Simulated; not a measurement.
Reactions of `[AlH2][CH]1O[SiH2]1`.

Computed with an electronic-structure code on PBE0-D4/def2-TZVP structures; ΔE is electronic, products minus reactants. CBS: MP2 limit from def2 TZ/QZ plus the TZ coupled-cluster correction, frozen cores. This one scheme is used for every species. For Br, Se outer-core shells are correlated without core-valence functions, which leaves a few kJ/mol of doubt a bond. Scalar relativity is left out up to krypton. Each species was taken in one conformer, which may not be the lowest.

**Question.** Order these by ΔE at CCSD(T)/CBS, lowest first. (Estimate.)
A. `[AlH2][CH]1O[SiH2]1` → `O[SiH]1[CH2][AlH]1`
B. `[AlH2][CH]1O[SiH2]1` + HBr → `BrC1O[SiH2]1` + `[AlH3]`
C. `[AlH2][CH]1O[SiH2]1` + `BCl` → `[BH2][AlH2]` + `ClC1O[SiH2]1`
D. `[AlH2][CH]1O[SiH2]1` → `C1[O][AlH][SiH2]1`
E. `[AlH2][CH]1O[SiH2]1` + `C=C(F)SC` → `C=[C]([AlH2])SC` + `FC1O[SiH2]1`
F. `[AlH2][CH]1O[SiH2]1` → `[SiH3][Al]1[CH2][O]1`
G. `[AlH2][CH]1O[SiH2]1` → `[CH2]1O[SiH2][AlH]1`
H. `[AlH2][CH]1O[SiH2]1` + H₂Se → `[SeH]C1O[SiH2]1` + `[AlH3]`

**Answer.** D (-28.3 kcal/mol), A (-21.0 kcal/mol), G (-13.3 kcal/mol), F (-5.0 kcal/mol), E (-3.0 kcal/mol), H (+11.7 kcal/mol), B (+14.3 kcal/mol), C (+45.8 kcal/mol).

Largest T1 diagnostic: 0.017, for `[SiH3][Al]1[CH2][O]1`.

Wall-clock times of runs on species here (2 to 12 atoms): PBE0-D4/def2-TZVP relaxation (16 runs), 1.1 s to 1.8 min each; PBE0-D4/def2-TZVP vibrational analysis (15 runs), 3.1 s to 3.4 min each. They ran on 2 to 4 threads of various AMD EPYC, Arm Neoverse and Intel Xeon processors (where recorded). Some hosts were shared, so the times are rough. The program was a development build.
